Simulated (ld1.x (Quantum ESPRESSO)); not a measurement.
Pseudopotential generation for francium: TM, LDA (PZ), scalar-relativistic.

- Element: Fr
- Generator: ld1.x (Quantum ESPRESSO) 7.5
- Type: norm-conserving Troullier–Martins (Kleinman–Bylander form)
- Functional: LDA (PZ)
- Relativity: scalar-relativistic
- Frozen core: [Xe] 4f14 5d10
- Valence charge: 9
- Reference configuration: 6s2 6p6 6d0.5 7s0.5 7p0
- Partial waves: 6s (bound): rc 2.30 bohr; 6d (bound): rc 4.20 bohr; 6p (bound): rc 3.50 bohr
- Local potential: the p channel
- Core correction: none

Occupied shells without a wave of their own: 7s. They enter only through the test configuration that unscreens the potential.

All-electron outer shells of the reference configuration (LDA (PZ), scalar-relativistic, ld1.x):

| shell | level (eV) | outermost node (bohr) | outermost maximum (bohr) |
| --- | --- | --- | --- |
| 5p | -143.85 | 0.44 | 0.79 |
| 5d | -57.98 | 0.47 | 0.91 |
| 6s | -28.97 | 0.88 | 1.58 |
| 6p | -12.61 | 1.01 | 1.93 |
| 7s | -2.50 | 2.11 | 4.47 |
| 7p | -0.84 | 2.80 | 7.00 |
| 6d | -0.51 | 1.29 | 4.20 |

Is a potential produced?

No. ld1.x (Quantum ESPRESSO) 7.5 stopped with "run_pseudo: Errors in PS-KS equation": the pseudo-atom solver did not find the valence states with the expected number of nodes, which is the usual sign of a ghost state. Before that it printed "Warning: n=1, l=0 expected 0 nodes, found 1".

The calculation behind this lasted 0.6 s of wall time on one thread (processor not recorded).
